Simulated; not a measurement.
CH6B2Si. Total charge 0; spin multiplicity 1. The bonds changed during the relaxation, so this is another structure than the one it started from.

```tsv
atom	x (Å)	y (Å)	z (Å)
B1	-0.728	-0.689	1.060
Si2	-0.337	-1.030	-0.768
B3	0.360	0.486	0.509
C4	0.234	0.725	-1.058
H5	-1.091	-1.189	2.069
H6	-0.868	0.626	1.099
H7	0.592	-2.132	-1.153
H8	1.214	0.903	1.230
H9	-0.543	1.404	-1.399
H10	1.168	0.896	-1.588
```

Task: List the harmonic frequencies (cm⁻¹, unscaled) at PBE0-D4/def2-TZVP. (An estimate is asked.)

Result: the program gave: 320, 447, 517, 575, 630, 692, 699, 726, 760, 802, 850, 867, 942, 969, 996, 1019, 1415, 1497, 2002, 2193, 2638, 2730, 3130, 3196.

Task: Is this a minimum?

Result: Yes, all 24 modes are real.

Task: Give the ideal-gas thermochemistry at 298.15 K and 1 bar (rigid rotor, harmonic oscillator; point group C1, symmetry number 1).

Result: Zero-point energy 183.1 kJ/mol; H(298) − E = 198.2 kJ/mol; entropy 287.6 J/(mol·K), of which translation 161.4, rotation 102.2, vibration 24.0; G(298) − E = 112.5 kJ/mol.

Wall times of runs on this molecule (10 atoms): PBE0-D4/def2-TZVP relaxation, 23 s; PBE0-D4/def2-TZVP vibrational analysis, 2.1 min. They ran on 2 threads of AMD EPYC 7B13. The hosts were shared, and the program was a development build.
